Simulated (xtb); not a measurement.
xtb input (GFN-FF):

```bash
xtb mol.xyz --gfnff --opt tight --chrg 0 --uhf 0
```
mol.xyz:
```
3

Mg     0.00000000     0.00000000     0.00000000
F      0.00000000     0.00000000     1.75105467
F     -0.00000000    -0.00000000    -1.75105467
```

Output:

```
           -------------------------------------------------
          |                Calculation Setup                |
           -------------------------------------------------

          ==================== Thresholds ====================
          CN  :   150.00000
          rep :   500.00000
          disp:  2500.00000
          HB1 :   250.00000
          HB2 :   450.00000

          Pauling EN used:
          Z : 9  EN :  3.98
          Z :12  EN :  1.31
          electric field strengths (au): 0.000

           -------------------------------------------------
          |           Force Field Initialization            |
           -------------------------------------------------

          distances ...
          ----------------------------------------
          generating topology and atomic info file ...
          pair mat ...
          computing topology distances matrix with Floyd-Warshall algo ...
          making topology EEQ charges ...
          #fragments for EEQ constrain: 1
          ----------------------------------------
          generating topology and atomic info file ...
          pair mat ...
          computing topology distances matrix with Floyd-Warshall algo ...
          making topology EEQ charges ...
          #fragments for EEQ constrain: 1
          rings ...
          # BATM   0
          # H in HB   0
          doing iterative Hueckel for 2 subsystem(s) ...

  atom   neighbors  erfCN metchar sp-hybrid imet pi  qest     coordinates
    1  Mg      2    1.92   0.00         1    1    0   0.163    0.000000    0.000000    0.000000
    2  F       1    0.98   0.00         0    0    0  -0.082    0.000000    0.000000    3.309014
    3  F       1    0.98   0.00         0    0    0  -0.082   -0.000000   -0.000000   -3.309014

          #atoms :   3
          #bonds :   2
          #angl  :   1
          #tors  :   0
          #nmol  :   1
          #optfrag :   1
           -------------------------------------------------
          |                   G F N - F F                   |
          |          A general generic force-field          |
          |                  Version 1.0.3                  |
           -------------------------------------------------
          Number of HB bonds (bound hydrogen)     0
          Number of HB bonds (unbound hydrogen)   0
          Number of XB bonds                      0

 E+G (total)                   0 d,  0 h,  0 min,  0.000 sec
 distance/D3 list               ...        0 min,  0.000 sec (  0.864%)
[...]
.............................. CYCLE    5 ..............................
........................................................................
     iter. time                 ...        0 min,  0.000 sec
 * total energy  :    -0.1312910 Eh     change       -0.3274602E-05 Eh
   gradient norm :     0.0000050 Eh/α   predicted    -0.2167883E-05 ( -33.80%)
   displ. norm   :     0.0000502 α      lambda       -0.1473053E-08
   maximum displ.:     0.0000502 α      in ANC's #3, #4, #2, ...

........................................................................
.............................. CYCLE    6 ..............................
........................................................................
     iter. time                 ...        0 min,  0.000 sec
 * total energy  :    -0.1312910 Eh     change       -0.1250919E-09 Eh
   gradient norm :     0.0000000 Eh/α   predicted    -0.8360743E-10 ( -33.16%)
   displ. norm   :     0.0000001 α      lambda       -0.1334443E-08
   maximum displ.:     0.0000001 α      in ANC's #3, #4, #2, ...

   *** GEOMETRY OPTIMIZATION CONVERGED AFTER 6 ITERATIONS ***

------------------------------------------------------------------------
 total energy gain   :        -0.0032215 Eh       -2.0215 kcal/mol
 total RMSD          :         0.1429306 a0        0.0756 Å
 total power (kW/mol):        -1.4096824 (step)-8136.7659 (real)
------------------------------------------------------------------------

 ANCopt (total)                0 d,  0 h,  0 min,  0.001 sec
 optimizer setup                ...        0 min,  0.000 sec ( 10.780%)
 model hessian                  ...        0 min,  0.000 sec (  2.893%)
 ANC generation                 ...        0 min,  0.000 sec ( 16.312%)
 coordinate transformation      ...        0 min,  0.000 sec (  2.429%)
 single point calculation       ...        0 min,  0.000 sec ( 19.311%)
 optimization log               ...        0 min,  0.000 sec ( 12.407%)
 hessian update                 ...        0 min,  0.000 sec (  1.036%)
 rational function              ...        0 min,  0.000 sec ( 16.150%)

================
 final structure:
================
3
 xtb: 6.7.1
Mg          -0.00000000000000        0.00000000000000        0.00000000022050
F            0.00000000000000       -0.00000000000000        1.84368897957935
F            0.00000000000000        0.00000000000000       -1.84368897979986
Note: The following floating-point exceptions are signalling: IEEE_UNDERFLOW_FLAG IEEE_DENORMAL
normal termination of xtb

 Bond Distances (Angstroems)
 ---------------------------
Mg1-F2=1.8437        Mg1-F3=1.8437        F2-Mg1=1.8437        F3-Mg1=1.8437
 Mg F  Rav=1.8437 sigma=0.0000  Rmin=1.8437  Rmax=1.8437     2

 selected bond angles (degree)
 --------------------
F3-Mg1-F2=180.00

 selected dihedral angles (degree)
 ---------------------------------

           -------------------------------------------------
          |                Final Singlepoint                |
           -------------------------------------------------
         :::::::::::::::::::::::::::::::::::::::::::::::::::::
         ::                     SUMMARY                     ::
         :::::::::::::::::::::::::::::::::::::::::::::::::::::
         :: total energy              -0.131290954081 Eh    ::
         :: gradient norm              0.000000012785 Eh/a0 ::
         ::.................................................::
         :: bond energy               -0.114431781187 Eh    ::
         :: angle energy               0.000000000000 Eh    ::
         :: torsion energy             0.000000000000 Eh    ::
         :: repulsion energy           0.002656928718 Eh    ::
         :: electrostat energy        -0.019135327040 Eh    ::
         :: dispersion energy         -0.000380774572 Eh    ::
         :: HB energy                  0.000000000000 Eh    ::
         :: XB energy                  0.000000000000 Eh    ::
         :: bonded atm energy          0.000000000000 Eh    ::
         :: external energy            0.000000000000 Eh    ::
         :: add. restraining           0.000000000000 Eh    ::
         :: total charge              -0.000000000000 e     ::
         :::::::::::::::::::::::::::::::::::::::::::::::::::::

           -------------------------------------------------
          |                Property Printout                |
           -------------------------------------------------

molecular dipole:
                 x           y           z       tot (Debye)
 q only:       -0.000      -0.000      -0.000       0.000
           -------------------------------------------------
          |                Geometry Summary                 |
           -------------------------------------------------

      molecular mass/u    :       62.3018579
   center of mass at/Å    :        0.0000000       0.0000000       0.0000000
  moments of inertia/u·Å² :        0.1261718E-32   0.1291584E+03   0.1291584E+03
rotational constants/cm⁻¹ :        0.1336085E+35   0.1305191E+00   0.1305191E+00

optimized geometry written to: xtbopt.xyz

           -------------------------------------------------
          | TOTAL ENERGY               -0.131290954081 Eh   |
          | GRADIENT NORM               0.000000012785 Eh/α |
           -------------------------------------------------
########################################################################
[WARNING] Runtime exception occurred
-1- gfnff_setup: Could not read topology file.
########################################################################

------------------------------------------------------------------------
------------------------------------------------------------------------
 total:
 SCF:
 ANC optimizer:
```
